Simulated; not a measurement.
Ideal-gas functions of CH2BrFOSi, SMILES `FC1(Br)O[SiH2]1` at 400 K and 1 bar, from a frequency run at PBE0-D4/def2-TZVP.

Molar mass 157.01 g/mol, point group C1 (symmetry number 1), electronic degeneracy 1, moments of inertia 103.029, 315.13, 372.606 u Å². Harmonic wavenumbers (cm⁻¹, unscaled): 160, 295, 322, 371, 472, 604, 628, 651, 760, 902, 946, 1076, 1223, 2271, 2299.

Use S(trans) = R[1.5 ln M + 2.5 ln T − 1.1517]; rotational temperatures θ = 24.2544 K / I; S(rot) = R[ln(√π/σ · √(T³/θAθBθC)) + 1.5]; for each mode x = 1.438777 ν̃/T, S = R[x/(eˣ − 1) − ln(1 − e⁻ˣ)] and H = RT x/(eˣ − 1); 1 cm⁻¹ = 0.0119627 kJ/mol; R = 8.31446 J/(mol·K).

**Question.** By hand: the entropy, in J/(mol·K).

**Answer.** Translation 178.0. Rotation: θ = 0.2354, 0.077, 0.0651 K, giving 120.0. Vibration, mode by mode: 13.02, 8.20, 7.54, 6.51, 4.85, 3.33, 3.11, 2.91, 2.14, 1.43, 1.26, 0.86, 0.56, 0.02, 0.02, in all 55.7. Electronic 0.0. Sum 353.7 J/(mol·K).

**Question.** By hand: H − E and G − E in kJ/mol, counted from the electronic energy.

**Answer.** Zero-point energy ½ × 12980 × 0.0119627 = 77.6; thermal vibration 13.5; translation, rotation and pV give 4 RT = 13.3. H − E = 104.4 kJ/mol, and G − E = 104.4 − 400 × 353.7/1000 = -37.1 kJ/mol.

Vibration gives 16 % of the entropy. The sum counts one conformer and one mirror image; others add a mixing term.

Wall times of runs on this molecule (7 atoms): PBE0-D4/def2-TZVP relaxation, 18 s; PBE0-D4/def2-TZVP vibrational analysis, 66 s. They ran on 4 threads of Intel Xeon 6975P-C. The hosts were shared, so the times are rough. The program was a development build.
